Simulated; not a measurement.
`C/N=[CH]\[GeH3]` → `C=NC` + `[GeH2]`  (germylene formation by 1,1-elimination)

Program: an electronic-structure code. Geometries: PBE0-D4/def2-TZVP. ΔE: electronic, gas phase. CCSD(T)/CBS is the MP2 limit (def2-TZVPP, def2-QZVPP) plus CCSD(T) − MP2 in def2-TZVPP, frozen cores. Functionals use def2-TZVPP. For Ge outer-core shells are correlated without core-valence functions, which leaves a few kJ/mol of doubt a bond. Scalar relativity is left out up to krypton.

Q: Is it downhill or uphill in electronic energy at CCSD(T)/CBS, and by how much? (An estimate is asked.)

A: the program gave: Uphill: ΔE = +1.52 eV.

Q: What do these levels give: PBE-D4, r2SCAN-D4, PBE0-D4, ωB97X-V, ωB97M-V, r2SCAN, PBE0, SCS-MP2/def2-TZVPP, HF/def2-QZVPP, MP2/def2-QZVPP, HF/CBS(def2), MP2/CBS(def2)? (Estimate.)

A: Computed: PBE-D4 1.52, r2SCAN-D4 1.66, PBE0-D4 1.58, ωB97X-V 1.54, ωB97M-V 1.40, r2SCAN 1.64, PBE0 1.50, SCS-MP2/def2-TZVPP 1.55, HF/def2-QZVPP 1.09, MP2/def2-QZVPP 1.69, HF/CBS(def2) 1.09, MP2/CBS(def2) 1.68 eV.

Largest T1 diagnostic among the species: 0.012.

The D4 term adds +0.14 eV with B3LYP and +0.08 eV with PBE0; it sums over pairs of atoms, weighted by their polarisabilities, and B3LYP, whose exchange is more repulsive, gets the larger term. In def2-TZVPP, CCSD(T) changes the Hartree–Fock value by +0.45 eV (the triples alone add +0.08 eV) and MP2 changes it by +0.61 eV. From PBE to PBE0 (25 % exact exchange), in def2-TZVPP and without D4, ΔE moves by +0.06 eV.

B3LYP here is the variant with VWN-RPA as its local correlation; programs differ in this.

Wall times of runs on species here (3 to 11 atoms): PBE-D4/def2-TZVPP single point (3 runs), 0.6 to 2.3 s each on 2 to 4 threads; B97M-V/def2-TZVPP single point (2 runs), 1.7 to 5 s each on 2 threads; CCSD(T)/def2-TZVPP single point (3 runs), 1.2 s to 2.7 min each on 2 to 4 threads; PBE0-D4/def2-TZVP vibrational analysis (2 runs), 3 to 58 s each on 2 threads. The processor was Arm Neoverse V1 (where recorded). Some hosts were shared with other jobs. The program was a development build.
